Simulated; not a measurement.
Consider the formal exchange of groups at a Ga–C bond: `B[CH](Cl)[GaH][OH]` + fluoromethane → `[OH][GaH][F]` + `BC(C)Cl`.

Calculated with an electronic-structure code (gas phase, PBE0-D4/def2-TZVP geometries, no zero-point term in ΔE). CCSD(T)/CBS is the MP2 limit (def2-TZVPP, def2-QZVPP) plus CCSD(T) − MP2 in def2-TZVPP, frozen cores. This one scheme is used for every species. DFT in def2-TZVPP. For Ga outer-core shells are correlated without core-valence functions, which leaves a few kJ/mol of doubt a bond. Scalar relativity is left out up to krypton. Each species was taken in one conformer, which may not be the lowest. Close contacts that the SMILES don't draw, and that count in the energies: Cl···B 2.10 Å in `B[CH](Cl)[GaH][OH]`; Cl···B 2.13 Å in `BC(C)Cl`.

```tsv
level	ΔE (kJ/mol)
revPBE	-157.4
RPA@PBE/def2-TZVPP	-154.0
```

Problem. What does CCSD(T)/CBS give? (Estimate.)

Solution. The calculation gave: -160.9 kJ/mol. The listed levels differ from it by 3.5, 6.9 kJ/mol.

Largest T1 diagnostic among the species: 0.015.

From BLYP to BHLYP (50 % exact exchange), in def2-TZVPP and without D4, ΔE moves by −6.7 kJ/mol. Leaving LDA and LC-ωPBE aside and taking each functional with its dispersion term where it has one, the values, not all of them listed here, spread over 12.6 kJ/mol, from B97M-V to PBE-D4.

CCSD(T)/CBS has its own doubt, a few kJ/mol and more with outer-core shells, so smaller differences from it don't rank the levels.

Wall times of runs on species here (5 to 10 atoms): PBE-D4/def2-TZVPP single point (4 runs), 0.7 to 5.5 s each; B97M-V/def2-TZVPP single point (4 runs), 2.6 to 21 s each; MP2/def2-QZVPP single point (3 runs), 12 to 42 s each; PBE0-D4/def2-TZVP vibrational analysis (4 runs), 7.5 s to 4.3 min each. They ran on 2 to 4 threads of Arm Neoverse N1 or Arm Neoverse V2 (where recorded). Some hosts were shared with other jobs. The program was a development build.
